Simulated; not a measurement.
Species: Fr+. Configuration: [Xe] 4f14 5d9.5 6s2 6p6 7s0.5 (fractional occupations, a model configuration). Calculated with a radial shooting solver on a logarithmic mesh with Libxc functionals: scalar-relativistic Kohn-Sham, r2SCAN, spin-polarised, spherical densities, finite nucleus; open shells are filled with parallel spins first (spin-orbit coupling, left out, can overturn this in heavy ions); meta-GGA in the generalised Kohn-Sham scheme; Fermi nuclear charge, rms radius 5.6951 fm.

Normalised radial functions P(r) = r R(r), r in bohr:

| r | 5d up | 6s down | 7p up |
|---|---|---|---|
| 0.001558 | 0.0001 | 0.0664 | 0.0010 |
| 0.001828 | 0.0001 | 0.0730 | 0.0014 |
| 0.002163 | 0.0001 | 0.0800 | 0.0018 |
| 0.002559 | 0.0002 | 0.0871 | 0.0023 |
| 0.003003 | 0.0003 | 0.0937 | 0.0030 |
| 0.003552 | 0.0005 | 0.0999 | 0.0039 |
| 0.004168 | 0.0008 | 0.1049 | 0.0050 |
| 0.004931 | 0.0012 | 0.1085 | 0.0065 |
| 0.005833 | 0.0019 | 0.1096 | 0.0083 |
| 0.006845 | 0.0029 | 0.1076 | 0.0105 |
| 0.008097 | 0.0045 | 0.1013 | 0.0134 |
| 0.009578 | 0.0069 | 0.0897 | 0.0169 |
| 0.01124 | 0.0104 | 0.0727 | 0.0207 |
| 0.0133 | 0.0158 | 0.0481 | 0.0254 |
| 0.0156 | 0.0233 | 0.0181 | 0.0303 |
| 0.01846 | 0.0348 | -0.0196 | 0.0356 |
| 0.02183 | 0.0512 | -0.0615 | 0.0407 |
| 0.02562 | 0.0730 | -0.1017 | 0.0445 |
| 0.03031 | 0.1037 | -0.1384 | 0.0464 |
| 0.03557 | 0.1419 | -0.1614 | 0.0452 |
| 0.04208 | 0.1919 | -0.1646 | 0.0395 |
| 0.04977 | 0.2507 | -0.1389 | 0.0280 |
| 0.05841 | 0.3110 | -0.0843 | 0.0116 |
| 0.0691 | 0.3708 | 0.0010 | -0.0104 |
| 0.08174 | 0.4134 | 0.1008 | -0.0341 |
| 0.09592 | 0.4217 | 0.1858 | -0.0536 |
| 0.1135 | 0.3775 | 0.2335 | -0.0641 |
| 0.1332 | 0.2713 | 0.2130 | -0.0591 |
| 0.1575 | 0.0903 | 0.1113 | -0.0349 |
| 0.1863 | -0.1425 | -0.0524 | 0.0054 |
| 0.2187 | -0.3709 | -0.2160 | 0.0489 |
| 0.2587 | -0.5544 | -0.3225 | 0.0835 |
| 0.306 | -0.6119 | -0.2985 | 0.0899 |
| 0.3591 | -0.5072 | -0.1387 | 0.0614 |
| 0.4247 | -0.2294 | 0.1223 | 0.0005 |
| 0.4984 | 0.1471 | 0.3623 | -0.0685 |
| 0.5896 | 0.5719 | 0.4902 | -0.1244 |
| 0.6975 | 0.9219 | 0.4144 | -0.1368 |
| 0.8185 | 1.1101 | 0.1574 | -0.0971 |
| 0.9682 | 1.1268 | -0.2233 | -0.0095 |
| 1.136 | 0.9951 | -0.5755 | 0.0928 |
| 1.344 | 0.7665 | -0.8281 | 0.1862 |
| 1.59 | 0.5200 | -0.9062 | 0.2338 |
| 1.866 | 0.3192 | -0.8285 | 0.2187 |
| 2.207 | 0.1673 | -0.6446 | 0.1380 |
| 2.611 | 0.0755 | -0.4302 | 0.0062 |
| 3.064 | 0.0302 | -0.2535 | -0.1437 |
| 3.625 | 0.0095 | -0.1240 | -0.3011 |
| 4.253 | 0.0025 | -0.0520 | -0.4251 |
| 5.032 | 0.0005 | -0.0166 | -0.4892 |
| 5.952 | 0.0001 | -0.0041 | -0.4589 |
| 6.985 | 0.0000 | -0.0007 | -0.3842 |
| 8.262 | 0.0000 | 0.0000 | -0.2842 |
| 9.774 | 0.0000 | 0.0000 | -0.1742 |
| 11.47 | 0.0000 | 0.0000 | -0.0919 |
| 13.57 | 0.0000 | 0.0000 | -0.0397 |
| 15.92 | 0.0000 | 0.0000 | -0.0149 |
| 18.84 | 0.0000 | 0.0000 | -0.0042 |

5d up: eigenvalue -69.267 eV, 2 radial nodes at r = 0.169, 0.470 bohr, <r> = 1.03 bohr, 90 % of the charge inside 1.51 bohr. 6s down: eigenvalue -37.451 eV, 5 radial nodes at r = 0.0170, 0.0690, 0.177, 0.394, 0.880 bohr, <r> = 1.75 bohr, 90 % of the charge inside 2.50 bohr. 7p up (empty): eigenvalue -3.978 eV, 5 radial nodes at r = 0.0640, 0.183, 0.425, 0.983, 2.63 bohr, <r> = 5.91 bohr, 90 % of the charge inside 8.52 bohr.

Time and hardware: the run behind this took 0.3 s (wall time) on one thread (processor not recorded).
